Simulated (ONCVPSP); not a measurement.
## Plane-wave convergence, ONCV potential for Ra (Z = 88)

- Element: radium
- Generator: ONCVPSP 4.0.1
- Type: optimised norm-conserving Vanderbilt (ONCV)
- Functional: LDA (Perdew-Zunger)
- Relativity: scalar-relativistic
- Frozen core: [Xe] 4f14 5d10
- Valence charge: 10
- Reference configuration: 6s2 6p6 7s2
- Partial waves: 6s+7s: rc 2.50 bohr, ncon 4, nbas 8, qcut 5.7 1/bohr, 2 projectors; 6p: rc 2.55 bohr, ncon 4, nbas 8, qcut 6.8 1/bohr, 2 projectors, debl 1.1 Ha; d scattering state at 0.37 Ha: rc 2.50 bohr, ncon 4, nbas 8, qcut 4.4 1/bohr, local
- Local potential: the d channel
- Core correction: Teter function, fcfact 1.75, rcfact 1.75

In the d channel the program set the typed energies aside and used 0.050 Ha.

Task: For each optimised wave give the share of its norm inside rc, the residual kinetic energy above qcut (Ha) and the cutoffs (Ha) for errors of 10, 1, 0.1 and 0.01 mHa per electron.

Result:

```
         wave  norm inside rc  residual KE  10 mHa  1 mHa  0.1 mHa  0.01 mHa
           6s           0.927      5.8e-08     7.5    9.9     11.8      13.3
           7s           0.057      5.2e-08     5.7    8.8     11.1      13.0
           6p           0.769      8.1e-09     8.1   11.4     14.2      16.5
p projector 2           0.075      2.2e-09     6.5   10.7     13.8      16.4
d projector 1           0.372      5.8e-06     2.4    3.6      7.1       9.3
```

The occupied waves need 11 Ha and 14 Ha for 1 and 0.1 mHa. Note: ghosts flagged at negative energy: s at -170.0 eV, p at -2427.5 eV; no localised positive-energy state flagged. A true bound ghost makes a file unfit for plane-wave use.

The ONCVPSP run behind this needed 4.1 s (wall time) on one thread (processor not recorded).
